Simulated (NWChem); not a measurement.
```json
[
 {"": "A", "SMILES": "C[O][Be][I]", "formula": "CH3BeIO", "geometry optimised at": "PBE0/def2-SVP"},
 {"": "B", "SMILES": "C[O][Be][Cl]", "formula": "CH3BeClO", "geometry optimised at": "PBE0/def2-SVP"},
 {"": "C", "SMILES": "[GeH]([Cl])([Cl])[F]", "formula": "GeHCl2F", "geometry optimised at": "PBE0/def2-SVP"},
 {"": "D", "SMILES": "[Cl][GeH]([Cl])[Br]", "formula": "GeHBrCl2", "geometry optimised at": "PBE0/def2-SVP"}
]
```

Rank by static isotropic polarisability, lowest first, as NWChem gives it at B3LYP/def2-SVPD; def2 core potentials past Kr. Flexible species stand in one conformer each, which need not be the lowest.

B (45.8 bohr³), C (57.0 bohr³), A (68.8 bohr³), D (80.2 bohr³)
